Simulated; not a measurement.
Problem. Coulomb parameter of the 5f shell of the plutonium ion Pu+ in the model configuration [Rn] 5f4 6d2 7s1, as a second difference U = [E(n + 0.25) + E(n - 0.25) - 2 E(n)] / (0.25)^2 with all orbitals relaxed. "Bare": the charge of the atom changes with n. "Screened": the 6d shell takes up the change at fixed total charge, which measures U(5f,5f) + U(6d,6d) - 2 U(5f,6d). All-electron calculation, Dirac Kohn-Sham, PBE, spin-unpolarised, spherical densities, finite nucleus; open shells are shared between the two j in proportion to 2j + 1; Fermi nuclear charge, rms radius 5.8948 fm. Program: a radial shooting solver on a logarithmic mesh with Libxc functionals. Estimate both.

Solution. U(bare) = 11.917 eV, U(screened by 6d) = 2.578 eV, against the Slater integral F0(5f,5f) = 19.263 eV with frozen orbitals.

Cost: 5 timed runs behind this took 0.17 to 0.18 s of wall time each (median 0.18 s), on one thread (processor not recorded).
